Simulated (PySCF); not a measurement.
C₅H₄NO₃S (charge -1).
Bonds: O1–S2 (double), S2–O3 (double), S2–O4, S2–C5, C5–C6 (aromatic), C6–C7 (aromatic), C7–C8 (aromatic), C8–C9 (aromatic), C9–N10 (aromatic), C5–N10 (aromatic). Hydrogens: H11 on C6; H12 on C7; H13 on C8; H14 on C9.

Definitions: NICS(0) = −σiso at the ring centroid; NICS(1) = −σiso and NICS(1)zz = −σzz at ±1 Å along the ring normal z. Level: GIAO PBE0/pcSseg-1 (PySCF, non-relativistic, gas phase) on the GFN2-xTB geometry, one conformer.

Ring bond lengths (Å), with Mayer bond orders in brackets: C5–C6 1.387 (1.30), C6–C7 1.383 (1.43), C7–C8 1.389 (1.40), C8–C9 1.386 (1.40), C9–N10 1.324 (1.51), N10–C5 1.319 (1.44).

Problem. What do the NICS probes read (ppm)?

Solution. 
| ring | type | NICS(0) | NICS(1), two faces | NICS(1)zz, two faces | rms pucker (Å) | centre to ring atoms, mean (Å) |
| --- | --- | --- | --- | --- | --- | --- |
| C5–C6–C7–C8–C9–N10 | 6-membered ring with N; formal bonds all aromatic | -7.8 | -11.4 / -11.4 | -27.8 / -27.8 | 0.00 | 1.36 |

Problem. What can be read from them?

Solution. 
- C5–C6–C7–C8–C9–N10: mean NICS(1)zz -27.8 ppm, shielded, aromatic by this magnetic criterion (flat ring, no four-coordinate atom).

Problem. And the bond-length index? HOMA takes Krygowski's 1993 parameters.

Solution. 
- C5–C6–C7–C8–C9–N10: HOMA 0.99; the largest term is that of N10–C5, α(R − Ropt)² = 0.02. The geometric and the magnetic index point the same way.

Problem. At the first NICS(1) probe listed for ring C5–C6–C7–C8–C9–N10, 1 Å off the ring, how large is the induced field along the normal in 9.4 T applied along it?

Solution. NICSzz × B0 = -27.8 ppm × 9.4 T = -261 μT, against the applied field.

Problem. Give the inner angles of the rings and the Hirshfeld charges of the ring atoms.

Solution. 
- C5–C6–C7–C8–C9–N10: C5 123.0° (+0.032 e), C6 118.9° (-0.063 e), C7 118.3° (-0.051 e), C8 118.1° (-0.081 e), C9 123.7° (-0.001 e), N10 118.0° (-0.161 e); sum 720.0° against 720° for a flat convex ring.

Problem. How shielded are the nuclei of the rings and their hydrogens (means over atoms taken as equivalent)?

Solution. 
```json
{"atoms": "C5", "environment": "substituted aromatic carbon", "σ isotropic (ppm)": "5.3", "principal values of the symmetric part, first atom (ppm)": "-82.4, -27.7, 125.9"}
{"atoms": "C6", "environment": "aromatic CH carbon", "σ isotropic (ppm)": "60.2", "principal values of the symmetric part, first atom (ppm)": "-41.4, 42.2, 179.8"}
{"atoms": "C7", "environment": "aromatic CH carbon", "σ isotropic (ppm)": "48.7", "principal values of the symmetric part, first atom (ppm)": "-64.9, 35.3, 175.9"}
{"atoms": "C8", "environment": "aromatic CH carbon", "σ isotropic (ppm)": "64.5", "principal values of the symmetric part, first atom (ppm)": "-46.9, 65.3, 175.0"}
{"atoms": "C9", "environment": "aromatic CH next to a ring nitrogen", "σ isotropic (ppm)": "34.8", "principal values of the symmetric part, first atom (ppm)": "-73.9, 37.0, 141.2"}
{"atoms": "N10", "environment": "pyridine-type nitrogen", "σ isotropic (ppm)": "-88.2", "principal values of the symmetric part, first atom (ppm)": "-414.4, -147.2, 297.0"}
{"atoms": "H11", "environment": "aromatic hydrogen", "σ isotropic (ppm)": "23.14", "principal values of the symmetric part, first atom (ppm)": "18.1, 20.9, 30.4"}
{"atoms": "H12", "environment": "aromatic hydrogen", "σ isotropic (ppm)": "24.23", "principal values of the symmetric part, first atom (ppm)": "21.1, 24.3, 27.3"}
{"atoms": "H13", "environment": "aromatic hydrogen", "σ isotropic (ppm)": "25.08", "principal values of the symmetric part, first atom (ppm)": "22.8, 24.7, 27.8"}
{"atoms": "H14", "environment": "aromatic hydrogen", "σ isotropic (ppm)": "23.16", "principal values of the symmetric part, first atom (ppm)": "19.0, 23.5, 27.0"}
```

On one thread of an Arm Neoverse V2, shared host, this took 41 s (grids of density and orbitals included) and 0.89 GiB of memory at its peak. This is the whole shielding run at PBE0/pcSseg-1, SCF included.

Conformer computed: `[O:1]=[S:2](=[O:3])([O-:4])[c:5]1[cH:6][cH:7][cH:8][cH:9][n:10]1`: O1–S2–C5–C6 -119°.
